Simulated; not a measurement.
Values are calculated unless marked as measured or tabulated.
Coulomb parameter of the 5f shell of the mendelevium ion Md+ in the model configuration [Rn] 5f12.5 7s1.5, as a second difference U = [E(n + 0.5) + E(n - 0.5) - 2 E(n)] / (0.5)^2 with all orbitals relaxed. "Bare": the charge of the atom changes with n. "Screened": the 7s shell takes up the change at fixed total charge, which measures U(5f,5f) + U(7s,7s) - 2 U(5f,7s). Level of theory: scalar-relativistic Kohn-Sham, PBE, spin-unpolarised, spherical densities, point nucleus (a radial shooting solver on a logarithmic mesh with Libxc functionals).

| case | configuration | E - E(n) (eV) |
|---|---|---|
| start | [Rn] 5f12.5 7s1.5 | 0.000 |
| bare +0.5 | [Rn] 5f13 7s1.5 | -5.998 |
| bare -0.5 | [Rn] 5f12 7s1.5 | 9.444 |
| screened +0.5 | [Rn] 5f13 7s1 | -1.894 |
| screened -0.5 | [Rn] 5f12 7s2 | 3.045 |

U(bare) = 13.785 eV, U(screened by 7s) = 4.604 eV, against the Slater integral F0(5f,5f) = 23.477 eV with frozen orbitals.

Time and hardware: 5 timed runs behind this took 0.22 to 0.23 s of wall time each (median 0.22 s), on one thread (processor not recorded).
